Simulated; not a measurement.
Mulliken charges of `FC1N[SiH2]1` from PBE/def2-TZVPP (PBE0-D4/def2-TZVP geometry).

```tsv
atom	x (Å)	y (Å)	z (Å)	charge (e)
F1	-2.043	-0.100	-0.004	-0.190
C2	-0.772	0.434	-0.064	0.095
N3	0.111	-0.008	0.959	-0.286
Si4	0.726	-0.543	-0.539	0.268
H5	-0.868	1.505	-0.241	0.076
H6	0.337	0.518	1.786	0.153
H7	1.891	0.134	-1.159	-0.067
H8	0.710	-1.998	-0.794	-0.049
```

Question: By hand: the dipole of these point charges (1 e Å = 4.8032 D).

Answer: Σ q r = (0.302, 0.200, -0.053) e Å, of length 0.366 e Å = 1.76 D.

Question: How does the dipole of the full density compare? (Best estimate.)

Answer: The calculation gave: (0.451, 0.209, 0.032) e Å, 2.39 D; the point charges give 0.74 times that, at 15° from its direction.

Point charges leave out the atoms' own dipoles, such as those of lone pairs, and Mulliken's split depends on the basis, so the two needn't agree.

Wall times of runs on this molecule (8 atoms): PBE0-D4/def2-TZVPP single point, 3.7 s; PBE0-D4/def2-TZVP relaxation, 71 s; PBE0-D4/def2-TZVP vibrational analysis, 98 s. They ran on 2 threads of Arm Neoverse V1. The hosts were shared with other jobs. The program was a development build.
